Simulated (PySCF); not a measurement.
# Static response to an electric field

Species: cyclo-(Cl2SiCH2)2, C₂H₄Cl₄Si₂.
Structure used (PBE0-D3(BJ)/def2-SVP), in Å, numbered top down from 1:
```
atom  x, y, z in Å
Si1   -1.2257   -0.1291   -0.3707
Cl2   -2.3063    1.3422   -1.3225
Cl3   -2.3920   -1.8030   -0.1080
C4    -0.4069    0.4616    1.2212
Si5    1.2441    0.1256    0.3748
Cl6    2.3766   -1.3042    1.3297
Cl7    2.3641    1.8266    0.0853
C8     0.4245   -0.4933   -1.2065
H9    -0.5939    1.5125    1.4868
H10   -0.6060   -0.1723    2.0986
H11    0.6025   -1.5555   -1.4326
H12    0.6345    0.1061   -2.1051
```

Level: CAM-B3LYP/def2-SVPD (PySCF), static field, nuclei fixed, core orbitals frozen in the response. The polarisability tensor in these axes (au):

```
x   138.25   4.32  11.79
y     4.32 121.52  -7.52
z    11.79  -7.52 105.90
```

**Question.** Give the principal values, the mean and the anisotropy Δα = √{½[(α1 − α2)² + (α2 − α3)² + (α1 − α3)²]}.

**Answer.** Principal values 98.87, 124.55 and 142.26 au; mean 121.89 au = 18.06 Å³ = 20.10 × 10⁻⁴⁰ C²·m²/J; Δα = 37.78 au (31 % of the mean).

**Question.** What is the dipole moment?

**Answer.** 0.07 D at this geometry.

**Question.** In TDDFT the mean static polarisability is Σ f/ω² over all singlet excitations (ω in hartree). How much of it do the 10 lowest give? Their energies (eV) and oscillator strengths: 6.47, 0.0000; 6.91, 0.0000; 7.21, 0.0002; 7.55, 0.0000; 7.71, 0.2976; 7.78, 0.0471; 7.94, 0.0650; 8.03, 0.0000; 8.03, 0.0000; 8.07, 0.0001.

**Answer.** They add up to 5.05 au, 4.1 % of the 121.89 au; the largest single term is 3.70 au, from the state at 7.71 eV. Terms in order: 0.00, 0.00, 0.00, 0.00, 3.70, 0.58, 0.76, 0.00, 0.00, 0.00 au. Higher excitations give the rest. The strengths listed sum to 0.410.

**Question.** Rayleigh depolarisation ratio (linearly polarised light, static tensor)?

**Answer.** ρ = 3Δα²/(45ᾱ² + 4Δα²) = 4282.8/(668586 + 5710.4) = 0.00635.

**Question.** Estimate the molar refractivity from the static electronic polarisability.

**Answer.** Lorentz–Lorenz: R = (4π/3)N_A α = 2.5225 cm³/(mol·Å³) × 18.06 Å³ = 45.6 cm³/mol, in the limit of long wavelengths.

Geometry: PBE0-D3(BJ)/def2-SVP, one conformer, isolated molecule.

Run time: the TDDFT CAM-B3LYP/def2-SVPD run behind this (12 atoms in its input) needed 7 min (wall time) on one thread of Arm Neoverse N1, with a peak memory of 1.4 GiB. The host was shared with other jobs.
